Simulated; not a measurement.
Ideal-gas functions of C$_{2}$H$_{5}$NSi (`[SiH3]C1C=N1`) at 298.15 K and 1 bar, from a frequency run at PBE0-D4/def2-TZVP.

Molar mass 71.15 g/mol, point group C1 (symmetry number 1), electronic degeneracy 1, moments of inertia 26.286, 139.545, 143.651 u Å². Harmonic wavenumbers (cm⁻¹, unscaled): 90, 240, 260, 574, 647, 719, 731, 845, 921, 935, 948, 1011, 1045, 1255, 1312, 1786, 2215, 2225, 2232, 3094, 3226.

Use S(trans) = R[1.5 ln M + 2.5 ln T − 1.1517]; rotational temperatures θ = 24.2544 K / I; S(rot) = R[ln(√π/σ · √(T³/θAθBθC)) + 1.5]; for each mode x = 1.438777 ν̃/T, S = R[x/(eˣ − 1) − ln(1 − e⁻ˣ)] and H = RT x/(eˣ − 1); 1 cm⁻¹ = 0.0119627 kJ/mol; R = 8.31446 J/(mol·K).

**Question.** By hand: the entropy, in J/(mol·K).

**Answer.** Translation 162.0. Rotation: θ = 0.9227, 0.1738, 0.1688 K, giving 103.3. Vibration, mode by mode: 15.31, 7.54, 6.95, 2.08, 1.57, 1.19, 1.14, 0.73, 0.54, 0.51, 0.48, 0.37, 0.33, 0.14, 0.11, 0.01, 0.00, 0.00, 0.00, 0.00, 0.00, in all 39.0. Electronic 0.0. Sum 304.3 J/(mol·K).

**Question.** By hand: H − E and G − E in kJ/mol, counted from the electronic energy.

**Answer.** Zero-point energy ½ × 26311 × 0.0119627 = 157.4; thermal vibration 6.7; translation, rotation and pV give 4 RT = 9.9. H − E = 174.0 kJ/mol, and G − E = 174.0 − 298.15 × 304.3/1000 = 83.3 kJ/mol.

Vibration gives 13 % of the entropy, 15.3 J/(mol·K) of it from the mode under 150 cm⁻¹: soft modes count most, and the harmonic formula is weakest for them. The sum counts one conformer and one mirror image; others add a mixing term.

Wall-clock times of runs on this molecule (9 atoms): PBE0-D4/def2-TZVP relaxation, 18 s; PBE0-D4/def2-TZVP vibrational analysis, 98 s. They ran on 2 threads of Arm Neoverse V2. The hosts were shared with other jobs. The program was a development build.
